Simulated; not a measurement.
All-electron atom: Fm56+ in [Kr] 4d8. All-electron calculation, scalar-relativistic Kohn-Sham, BLYP, spin-polarised, spherical densities, finite nucleus; open shells are filled with parallel spins first (spin-orbit coupling, left out, can overturn this in heavy ions); Fermi nuclear charge, rms radius 5.89 fm (estimated from 0.836 A^(1/3) + 0.57 fm). Program: a radial shooting solver on a logarithmic mesh with Libxc functionals.

Normalised radial functions P(r) = r R(r), r in bohr:

r,4p down
0.001463,0.0314
0.001845,0.0450
0.002346,0.0651
0.002982,0.0937
0.003791,0.1342
0.004781,0.1884
0.006078,0.2643
0.007726,0.3647
0.009744,0.4873
0.01239,0.6375
0.01575,0.7985
0.02002,0.9402
0.02525,1.0093
0.03209,0.9391
0.0408,0.6492
0.05145,0.1288
0.06541,-0.5800
0.08315,-1.2133
0.1057,-1.3858
0.1333,-0.8239
0.1695,0.4204
0.2154,1.7115
0.2717,2.2533
0.3454,1.8366
0.4391,0.9586
0.5582,0.3064
0.7039,0.0588
0.8948,0.0053

4p down: eigenvalue -3998.9 eV, 2 radial nodes at r = 0.0539, 0.158 bohr, <r> = 0.280 bohr, 90 % of the charge inside 0.399 bohr.

Time and hardware: the calculation behind this took 0.21 s (wall time) on one thread of Intel Xeon Platinum 8375C. The host was shared with other jobs, which can slow a run.
